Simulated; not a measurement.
All-electron atom: Pd II in [Ar] 3d10 4s2 4p5 4d9 5p1 (not the ground configuration).

Method: Dirac Kohn-Sham, PBE, spin-unpolarised, spherical densities, finite nucleus; open shells are shared between the two j in proportion to 2j + 1; Fermi nuclear charge, rms radius 4.5318 fm; computed with a radial shooting solver on a logarithmic mesh with Libxc functionals.

Energy parts (hartree):
total: -5044.34782
kinetic: 5268.62579
electron-nucleus: -12197.51820
Hartree: 2027.99707
exchange-correlation: -143.45248

Orbitals (lengths in bohr, moments of r in powers of bohr; <r^-3> diverges for s and p1/2; r(max) is where P^2 peaks; r(90%) holds 90 % of the orbital's charge):
\begin{tabular}{lrrrrr}
orbital & occ. & eigenvalue (hartree) & <r^-3> & r(max) & r(90%) \\ \hline
1s1/2 & 2 & -888.3343 & - & 0.02065 & 0.0571 \\
2s1/2 & 2 & -130.2945 & - & 0.1169 & 0.214 \\
2p1/2 & 2 & -120.9149 & - & 0.09050 & 0.192 \\
2p3/2 & 4 & -115.0559 & 3252 & 0.09467 & 0.198 \\
3s1/2 & 2 & -24.09189 & - & 0.3420 & 0.559 \\
3p1/2 & 2 & -20.38825 & - & 0.3285 & 0.560 \\
3p3/2 & 4 & -19.36684 & 576.2 & 0.3383 & 0.575 \\
3d3/2 & 4 & -12.80790 & 87.75 & 0.2807 & 0.564 \\
3d5/2 & 6 & -12.60423 & 82.83 & 0.2835 & 0.569 \\
4s1/2 & 2 & -3.81642 & - & 0.8493 & 1.36 \\
4p1/2 & 1.66667 & -2.66335 & - & 0.8894 & 1.49 \\
4p3/2 & 3.33333 & -2.49569 & 94.59 & 0.9138 & 1.53 \\
4d3/2 & 3.6 & -0.75646 & 8.763 & 1.060 & 2.15 \\
4d5/2 & 5.4 & -0.73669 & 8.176 & 1.071 & 2.18 \\
5s1/2 & 0 & -0.49592 & - & 2.325 & 4.02 \\
5p1/2 & 0.333333 & -0.30249 & - & 2.850 & 5.12 \\
5p3/2 & 0.666667 & -0.29095 & 6.501 & 2.945 & 5.27 \\
5d3/2 & 0 & -0.10721 & 0.2924 & 5.342 & 9.30 \\
5d5/2 & 0 & -0.10655 & 0.2804 & 5.379 & 9.35 \\
\end{tabular}

The highest occupied level is 5p3/2 at -7.917 eV. The configuration is held as typed, so some empty levels lie below it. The electron density at the nucleus is 1.328e+05 e/bohr^3. The density falls to 0.001 e/bohr^3 at r = 4.28 bohr.

Time and hardware: the calculation behind this needed 0.14 s on one thread (processor not recorded).
